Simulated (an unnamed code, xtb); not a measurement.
# Two isomers of CH6FSi2−

We compare I, `F[SiH2]C[SiH2-]`, a singlet, with II, `C[Si@H](F)[SiH2-]`, a singlet. Both are isolated ions in the gas phase, relaxed with PBE-D3(BJ)/def2-SVPD; the shapes shown needn't be the lowest conformers.

I (Å):

```xyz
10

C     0.5446    2.7291    0.2170
F     0.1494   -0.2219   -0.1661
Si   -0.5974    1.2821    0.2101
Si   -0.6759    4.2242    0.8027
H    -1.6413    1.3620   -0.8718
H    -1.2138    0.9889    1.5488
H     1.3699    2.6178    0.9480
H     0.9824    2.9297   -0.7806
H    -2.0004    3.4404    0.4893
H    -0.7069    3.7907    2.2992
```

II (Å):

```yaml
atoms:
  - { symbol: C, position_ang: [-1.4639, -1.6338, -1.1544] }
  - { symbol: F, position_ang: [0.4601, -3.5355, -0.3679] }
  - { symbol: Si, position_ang: [0.1738, -1.8491, -0.1796] }
  - { symbol: Si, position_ang: [0.1348, -0.8202, 1.9222] }
  - { symbol: H, position_ang: [-1.4314, -2.1614, -2.1298] }
  - { symbol: H, position_ang: [-2.3217, -2.0270, -0.5718] }
  - { symbol: H, position_ang: [-1.6510, -0.5569, -1.3425] }
  - { symbol: H, position_ang: [1.2393, -1.2913, -1.1254] }
  - { symbol: H, position_ang: [-0.8209, -1.8956, 2.5071] }
  - { symbol: H, position_ang: [1.4401, -1.5048, 2.4024] }
```

Task: Estimate E(II) − E(I) at the level CCSD(T)/def2-SVPD + ΔMP2/def2-TZVPPD.

Result: Calculated at CCSD(T)/def2-SVPD + ΔMP2/def2-TZVPPD: E(II) − E(I) = −0.267 eV, so structure II lies lower.

How the difference moves with the method:

```csv
level,geometry,E(II) − E(I) (eV),departure from the last row (eV),"job, with rough time for the two"
GFN2-xTB,GFN2-xTB,−0.355,−0.088,optimisation
HF/STO-3G,GFN2-xTB,−0.411,−0.144,"single point, 0.24 s"
r2SCAN-D4/def2-SVPD,GFN2-xTB,−0.336,−0.069,"single point, 5.2 s"
PBE-D3(BJ)/def2-SVPD,PBE-D3(BJ)/def2-SVPD,−0.383,−0.116,"optimisation, 58 s"
HF/def2-SVPD,PBE-D3(BJ)/def2-SVPD,−0.327,−0.060,part of the CCSD(T) run
MP2/def2-SVPD,PBE-D3(BJ)/def2-SVPD,−0.255,+0.012,part of the CCSD(T) run
CCSD(T)/def2-SVPD,PBE-D3(BJ)/def2-SVPD,−0.297,−0.030,single point
CCSD(T)/def2-SVPD + ΔMP2/def2-TZVPPD,PBE-D3(BJ)/def2-SVPD,−0.267,,"single point, 54 s"
```

As drawn, II has 1 Si–Si, 1 C–H in place of 1 C–Si, 1 Si–H.

None of the levels shown reverses the order. The largest departure from CCSD(T)/def2-SVPD + ΔMP2/def2-TZVPPD is that of HF/STO-3G, 0.144 eV. The last row adds to CCSD(T) the change of the MP2 difference between the two basis sets, here +0.030 eV.

With harmonic frequencies from PBE-D3(BJ)/def2-SVPD (ideal gas, rigid rotor, one conformer each, 298.15 K, 1 atm): the zero-point term adds +0.033 eV; ΔH is −0.215 and ΔG −0.259 eV.

The correlated steps freeze 12 core orbitals. Programs: unnamed code, xtb 6.7.1; the last row on 2 threads of Arm Neoverse V2 on a shared host.
